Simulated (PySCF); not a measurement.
# Calibrating a computed vertical ionisation energy

Computed at ωB97X-D3(BJ)/ma-def2-SVP // PBE0-D3(BJ)/def2-SVP with PySCF (density fitting, grid level 2). The prefix ma- adds one diffuse s and one diffuse p function on all atoms but H. ωB97X-D3(BJ) is ωB97X-V with D3(BJ) in place of VV10.

```csv
molecule,computed / eV,measured / eV
"N-methyldiphenylamine, `CN(c1ccccc1)c1ccccc1` (C13H13N)",7.22,7.33
"2,5-dimethylaniline, `Cc1ccc(C)c(N)c1` (C8H11N)",7.66,7.78
`CCN(CC)P1N(C)CCN1C` (C8H20N3P),7.69,7.50
`CCN(CC)N(C)C` (C6H16N2),8.13,8.37
`CC(C)(C)c1ccc(O)cc1` (C10H14O),8.23,8.16
"coumarin, `O=c1ccc2ccccc2o1` (C9H6O2)",8.97,?
`O=C1OC(=O)c2ccccc21` (C8H4O3),10.59,10.25
```

Question: Fit a straight line to the complete rows and predict the measured value of coumarin, `O=c1ccc2ccccc2o1` (C9H6O2).

Answer: measured = 1.008 + 0.8752·computed (6 points, rms 0.14 eV, correlation 0.989). At 8.97 this gives 8.86 eV; the measured value is 8.72 eV, so the fit is off by 0.14.

Measured values: NIST Chemistry WebBook, evaluated or the median of agreeing entries.

(coumarin) Hardware: 1 thread of Arm Neoverse V2, shared with other jobs. Command: `OMP_NUM_THREADS=1 python redox_run.py task.json out`. Structures, frequencies and single points: 9.7 min.
